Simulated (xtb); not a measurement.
xtb input:

```bash
xtb mol.xyz --gfn 2 --sp --chrg 1 --uhf 0
```
mol.xyz:
```
3

As    -0.02388811    -0.04908631    -0.02812370
H     -0.00211194     1.45250692    -0.32091890
H      0.79041952     0.16734137     1.24900104
```

### Question
Predict the final energy.

### Answer
-2.84361 Eh (GFN2-xTB).

This state (charge 1, singlet) is run at the relaxed geometry of the species with charge 0 and multiplicity 2.
